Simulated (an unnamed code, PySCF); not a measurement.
Ga(Cp) (C₅H₅Ga), SMILES [Ga+].c1cc[cH-]c1 (of its parts, which are bonded in the computed structure), neutral, multiplicity 1.

Geometry: TPSSh-D3(BJ)/def2-SVP. The isomer is the one that the SMILES or the coordinates give; other isomers of the formula were not compared.

Vertical ionisation energy (IE) and electron affinity (EA) in eV. Rows of orbital energies are one-electron estimates. Where ΔSCF, EOM or ADC give a negative EA the extra electron is unbound and the value depends on the basis.

| level | IE | EA |
|---|---|---|
| −ε(HOMO), −ε(LUMO), ωB97X/def2-TZVP (PySCF) | 9.07 | -1.63 |
| −ε(HOMO), −ε(LUMO), PBE/def2-TZVP (PySCF) | ? | ? |
| ΔSCF, PBE0/def2-SVPD (unnamed code), final states of multiplicity 2 and 2 | 8.83 | -1.24 |
| ΔSCF, PBE/def2-SVPD (unnamed code), final states of multiplicity 2 and 2 | 8.82 | -1.16 |

Complete the blanks. (Estimate from the structure and the level; the computed values follow.)


- −ε(HOMO), −ε(LUMO), PBE/def2-TZVP (PySCF), IE: 5.96
- −ε(HOMO), −ε(LUMO), PBE/def2-TZVP (PySCF), EA: 0.79

What vertical singlet–triplet gap does ΔSCF give with PBE0/def2-SVPD (unnamed code) and with PBE/def2-SVPD (unnamed code)? (An estimate is asked for; the answer gives what the named calculation found.)

4.51 and 4.65 eV (triplet above singlet where positive).
